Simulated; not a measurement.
# Which method gave which barrier?

Saddle point of CH$_{8}$FNSi, closed shell (CH₇NSi ([CH3][SiH2][NH2]) + HF → SiNH₄F ([NH2][SiH2][F]) + CH₄; bonds formed: Si1–F7, C2–H6; bonds broken: Si1–C2, H6–F7), PBE0-D4/def2-TZVP structure:

| atom | x (Å) | y (Å) | z (Å) |
| --- | --- | --- | --- |
| Si1 | -0.1422 | 0.6750 | 0.2829 |
| C2 | 0.5823 | -1.2818 | 0.5466 |
| H3 | -0.9954 | 1.0185 | 1.4408 |
| H4 | 1.2163 | 1.1754 | 0.6738 |
| N5 | -0.2624 | 1.3780 | -1.2520 |
| H6 | -0.6446 | -1.0486 | 0.0903 |
| F7 | -1.6492 | -0.4987 | -0.2821 |
| H8 | 0.8785 | -1.1321 | 1.5851 |
| H9 | 1.4446 | -1.2373 | -0.1157 |
| H10 | 0.1853 | -2.3066 | 0.4895 |
| H11 | 0.4331 | 2.0161 | -1.5943 |
| H12 | -1.0461 | 1.2419 | -1.8650 |

Basis: def2-TZVPP, with def2-QZVPP for the basis limit; cores frozen in the correlated methods. Extrapolation: Hartree–Fock as exp(−7.88 √X), correlation as X^−2.97. Four methods, as single points on the PBE0-D4 structures, gave these electronic barriers from the start structure: 1.259, 1.676, 1.815, 2.347 eV.

Problem. The methods were, in alphabetical order, CCSD(T), HF, PBE0-D4, SPW92. Which gave which? (A judgement: the text doesn't fix the answer.)

Solution. The calculation gives: SPW92 1.259; PBE0-D4 1.676; CCSD(T) 1.815; HF 2.347 eV. For comparison, CCSD(T) at an estimated basis limit (MP2 extrapolated from triple and quadruple zeta, plus CCSD(T) − MP2 in triple zeta) gives 1.798 eV.

T1 diagnostic: at most 0.012.

Labels in which every atom is bracketed show which atoms are joined, not bond orders.

For scale, one of the runs: CCSD(T)/def2-TZVPP, 247 basis functions (an equivalent command: `dft run in.yaml --threads 4`). Time: 100 s of wall clock on 4 CPU threads; the host was shared. Peak host memory: 5.2 GiB.
